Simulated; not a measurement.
Computed with an electronic-structure code on PBE0-D4/def2-TZVP structures; ΔE is electronic, products minus reactants. CCSD(T)/CBS adds triple-zeta CCSD(T) − MP2 to the extrapolated MP2 energy (def2 sets, frozen cores). This one scheme is used for every species. DFT in def2-TZVPP. B3LYP here is the variant with VWN-RPA as its local correlation; programs differ in this. Each species was taken in one conformer, which may not be the lowest. Close contacts that the SMILES don't draw, and that count in the energies: Cl···Al 2.53 Å in `[AlH2][SiH2][SiH2]Cl`.

Consider the cleavage of the Si–Si bond: `[AlH2][SiH2][SiH2]Cl` + `O[SiH3]` → `[AlH2][SiH2]O[SiH3]` + `[SiH3]Cl`.

(1) Is it downhill or uphill in electronic energy at CCSD(T)/CBS, and by how much? (An estimate is asked.)

(2) What do these levels give: PBE-D4, r2SCAN-D4, PBE0-D4, B3LYP-D4, B2PLYP, r2SCAN, B3LYP, HF/def2-TZVPP, CCSD/def2-TZVPP, MP2/def2-QZVPP, MP2/CBS(def2), CCSD/CBS(def2)? (An estimate is asked.)

Largest T1 diagnostic among the species: 0.012.

Answers

(1) The program gave: Downhill: ΔE = -0.59 eV.

(2) The program gave: PBE-D4 -0.27, r2SCAN-D4 -0.47, PBE0-D4 -0.37, B3LYP-D4 -0.64, B2PLYP -0.71, r2SCAN -0.48, B3LYP -0.73, HF/def2-TZVPP -1.14, CCSD/def2-TZVPP -0.69, MP2/def2-QZVPP -0.63, MP2/CBS(def2) -0.62, CCSD/CBS(def2) -0.68 eV.

In def2-TZVPP, CCSD(T) changes the Hartree–Fock value by +0.54 eV (the triples alone add +0.09 eV) and MP2 changes it by +0.51 eV. The D4 term adds +0.08 eV with B3LYP and +0.04 eV with PBE0; it sums over pairs of atoms, weighted by their polarisabilities, and B3LYP, whose exchange is more repulsive, gets the larger term. From PBE to PBE0 (25 % exact exchange), in def2-TZVPP and without D4, ΔE moves by −0.09 eV.

Wall-clock times of runs on species here (5 to 11 atoms): PBE-D4/def2-TZVPP single point (4 runs), 1.1 to 4.1 s each; r2SCAN-D4/def2-TZVPP single point (4 runs), 2 to 8 s each; MP2/def2-QZVPP single point (3 runs), 4.3 to 30 s each; CCSD(T)/def2-TZVPP single point (4 runs), 2.6 s to 6.7 min each. They ran on 2 to 4 threads of Arm Neoverse V1 or Arm Neoverse V2 (where recorded). Some hosts were shared, and the program was a development build.
